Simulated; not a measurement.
Q: Isoelectronic series with 54 electrons, all held in the configuration [Xe], which need not be the ground one along the series. Method: Dirac Kohn-Sham, PBE, spin-unpolarised, spherical densities, finite nucleus; Fermi nuclear charge, rms radius of each element as measured or else 0.836 A^(1/3) + 0.57 fm; computed with a radial shooting solver on a logarithmic mesh with Libxc functionals. Total energies (hartree) and orbital eigenvalues (hartree):

ion    E (hartree)      5p3/2      5p1/2      5s1/2      4d5/2
Xe     -7450.00514   -0.28866   -0.33390   -0.72446   -2.15006
Sm8+   -10416.3355   -4.89023   -5.12030   -5.94393  -10.31027
Yb16+  -13967.6382  -12.51937  -13.12749  -14.39390  -22.97433
Pt24+  -18144.6854  -22.93311  -24.21959  -25.95212  -39.80286
Pu40+  -28622.8266  -52.02128  -56.23993  -59.00354  -85.67315
No48+  -35114.6933  -70.74376  -77.75918  -81.09181  -114.6741
Ds56+  -42639.6951  -92.31101  -103.6179  -107.5195  -147.7093
Og64+  -51451.2292  -116.7769  -134.6852  -139.0466  -184.7673

Estimate the row of Rn32+.

A: E (hartree) -23003.6669; 5p3/2 -36.09600; 5p1/2 -38.51312; 5s1/2 -40.74310; 4d5/2 -60.71228.

Cost: 9 timed runs behind this took 0.16 to 0.18 s of wall time each (median 0.17 s), on one thread (processor not recorded).
